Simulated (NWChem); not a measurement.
C5H5N; SMILES C#CC1=NCC1

```xyz
11

C     -0.0176    -2.7015    -0.0059
C     -0.0718    -1.4896    -0.0019
C     -0.0631    -0.0644     0.0006
N     -1.0680     0.7484    -0.0001
C     -0.1485     1.9030     0.0001
C      1.0594     0.9380     0.0006
H      0.0130    -3.7760    -0.0104
H     -0.2644     2.5367    -0.8940
H     -0.2650     2.5365     0.8944
H      1.6964     0.9428     0.8983
H      1.6965     0.9420    -0.8971
```
Atoms are numbered in this order, from 1.

All runs: NWChem. Pople sets run with spherical d functions. STO-3G and 3-21G are far too small for this property and stand as cheap habits. Coordinates come from a PBE0/def2-SVP optimisation. Field at 589 nm.

| level | isotropic polarisability (bohr³) | anisotropy (bohr³) |
|---|---|---|
| B3LYP/STO-3G | (withheld) | (withheld) |
| B3LYP/6-31G* | 56.2 | 59.5 |
| B3LYP/def2-SVP | 58.6 | 58.7 |

**Question.** Complete the blanks.

**Answer.** 
- B3LYP/STO-3G, isotropic polarisability (bohr³): 32.4
- B3LYP/STO-3G, anisotropy (bohr³): 44.8
